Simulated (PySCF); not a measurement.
Cl$_{2}$Ni, triplet, at a GFN2-xTB geometry (such geometries of metal compounds can be far from the true shape).

The PySCF input:
```python
from pyscf import gto, scf, solvent

mol = gto.Mole()
mol.atom = '''
    Ni    0.00000000    0.00000000    0.00000000
    Cl    0.00000000    0.00000000    1.93482717
    Cl   -0.00000000   -0.00000000   -1.93482717
'''
mol.basis = '6-31g'
mol.spin = 2
mol.verbose = 4
mol.build()

mf = scf.UHF(mol)
mf = mf.PCM()
mf.with_solvent.method = 'IEF-PCM'
mf.with_solvent.eps = 32.613
mf.with_solvent.lebedev_order = 11
mf.kernel()
mf.analyze()
```

Task: What does this run give for the nuclear repulsion energy, HOMO energy, number of basis functions, total energy, <S^2>?

Result: 
```json
{
 "nuclear_repulsion_energy": "299.8939 Eh",
 "HOMO energy": "-12.36 eV",
 "number_of_basis_functions": "53",
 "total_energy": "-2425.6452 Eh",
 "<S^2>": "2.003"
}
```

These values belong to the state on which the SCF converged, which isn't shown to be the lowest.
